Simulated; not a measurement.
Reactions of CH5AlOS, SMILES `C[S][AlH][OH]`.

Calculated with an electronic-structure code (gas phase, PBE0-D4/def2-TZVP geometries, no zero-point term in ΔE). CCSD(T)/CBS adds triple-zeta CCSD(T) − MP2 to the extrapolated MP2 energy (def2 sets, frozen cores). This one scheme is used for every species. For Br, Ge, Se outer-core shells are correlated without core-valence functions, which leaves a few kJ/mol of doubt a bond. Scalar relativity is left out up to krypton. One conformer a species, not always the lowest. Close contacts that the SMILES don't draw, and that count in the energies: Br···Al 2.72 Å in `[OH][AlH][CH2]Br`; F···Al 2.04 Å in `[OH][AlH][S]BF`.

| reaction | CCSD(T)/CBS(def2) (kJ/mol) |
| --- | --- |
| `C[S][AlH][OH]` + `OCCO` → `COCCO` + `[OH][AlH][SH]` | 19 |
| `C[S][AlH][OH]` + `C#CF` → `C[S][AlH][F]` + `C#CO` | -91 |
| `C[S][AlH][OH]` + `C[B]([GeH3])[SeH]` → `C[S][AlH][GeH3]` + `CB(O)[SeH]` | -12 |
| `C[S][AlH][OH]` + `OBCBr` → `[OH][AlH][CH2]Br` + `CSBO` | ? |
| `C[S][AlH][OH]` + `CO[CH2][AlH2]` → `[OH][AlH][AlH2]` + `COCSC` | ? |
| `C[S][AlH][OH]` + `CNCN` → `CNCNC` + `[OH][AlH][SH]` | ? |
| `C[S][AlH][OH]` + `CB(C)C=O` → `[CH3][AlH][S]C` + `CB(O)C=O` | -9 |
| `C[S][AlH][OH]` + `[BH2][AlH2]` → `[BH2][AlH][OH]` + `C[S][AlH2]` | -4 |
| `C[S][AlH][OH]` + `FBS` → `[OH][AlH][S]BF` + CH₃SH | -19 |
| `C[S][AlH][OH]` + `FC[SiH](F)[AlH2]` → `C[S][AlH][CH2]F` + `O[SiH](F)[AlH2]` | 34 |

Fill in the missing values. (Estimate.)

Computed: `C[S][AlH][OH]` + `OBCBr` → `[OH][AlH][CH2]Br` + `CSBO`: +39.9 kJ/mol; `C[S][AlH][OH]` + `CO[CH2][AlH2]` → `[OH][AlH][AlH2]` + `COCSC`: +114.5 kJ/mol; `C[S][AlH][OH]` + `CNCN` → `CNCNC` + `[OH][AlH][SH]`: +13.6 kJ/mol.

Largest T1 diagnostic: 0.015, for `CB(O)C=O`.

Wall times of runs on species here (4 to 15 atoms): PBE0-D4/def2-TZVP relaxation (30 runs), 2.7 s to 3.5 min each on 2 to 4 threads, plus one NVIDIA H100 GPU for one of the runs; PBE0-D4/def2-TZVP vibrational analysis (23 runs), 7.5 s to 4.7 min each on 2 to 4 threads. They ran on various AMD EPYC, Arm Neoverse and Intel Xeon processors (where recorded). Some hosts and some GPUs were shared, and the program was a development build.
